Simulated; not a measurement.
Start from `CC[N](C)[Al]([Cl])[Cl]` and change one atom or group to get `CC[N](C)[AlH2]`.

PBE0-D4/def2-TZVP geometries, multiplicity 1. Each molecule was computed in one conformer, which needn't be the lowest.

```json
{"property": "LUMO energy (ωB97M-V/def2-TZVPP) / eV", "`CC[N](C)[Al]([Cl])[Cl]`": "1.18"}
{"property": "HOMO–LUMO gap (PBE/def2-TZVPP) / eV", "`CC[N](C)[Al]([Cl])[Cl]`": "4.21"}
{"property": "size of the dipole moment (PBE/def2-TZVPP) / D", "`CC[N](C)[Al]([Cl])[Cl]`": "2.35"}
{"property": "size of the dipole moment (B3LYP/def2-TZVPP) / D", "`CC[N](C)[Al]([Cl])[Cl]`": "2.34"}
{"property": "LUMO energy (PBE0/def2-TZVPP) / eV", "`CC[N](C)[Al]([Cl])[Cl]`": "-0.50"}
{"property": "HOMO–LUMO gap (ωB97M-V/def2-TZVPP) / eV", "`CC[N](C)[Al]([Cl])[Cl]`": "10.29"}
```

**Question.** What does the change do to each property? (Best estimate.)

**Answer.** The program gave:
| property | `CC[N](C)[AlH2]` | shift |
| --- | --- | --- |
| LUMO energy (ωB97M-V/def2-TZVPP) / eV | 0.84 | -0.34 |
| HOMO–LUMO gap (PBE/def2-TZVPP) / eV | 3.82 | -0.39 |
| size of the dipole moment (PBE/def2-TZVPP) / D | 1.39 | -0.96 |
| size of the dipole moment (B3LYP/def2-TZVPP) / D | 1.25 | -1.09 |
| LUMO energy (PBE0/def2-TZVPP) / eV | -0.73 | -0.23 |
| HOMO–LUMO gap (ωB97M-V/def2-TZVPP) / eV | 9.59 | -0.70 |

With PBE0 the HOMO rises by 0.35 eV and the LUMO falls by 0.23 eV, so the gap narrows by about 0.58 eV. PBE moves the HOMO by 0.27 eV and ωB97M-V by 0.35 eV. Dipoles are sizes alone; their direction can turn.

B3LYP here is the variant with VWN-RPA as its local correlation; programs differ in this.

Positive LUMOs are unbound, so they and the gaps depend on the basis.

Wall-clock times of runs on species here (15 atoms): PBE0-D4/def2-TZVPP single point (2 runs), 2.8 to 8.5 s each on 2 to 4 threads, plus one NVIDIA H100 GPU for one of the runs; B97M-V/def2-TZVPP single point, 7.5 s on 4 threads; PBE0-D4/def2-TZVP relaxation (2 runs), 28 to 59 s each on 2 to 4 threads, plus one NVIDIA H100 GPU for one of the runs; PBE0-D4/def2-TZVP vibrational analysis, 3 min on 4 threads. The processor was AMD EPYC 7R13 (where recorded). Some hosts and some GPUs were shared, and the program was a development build.
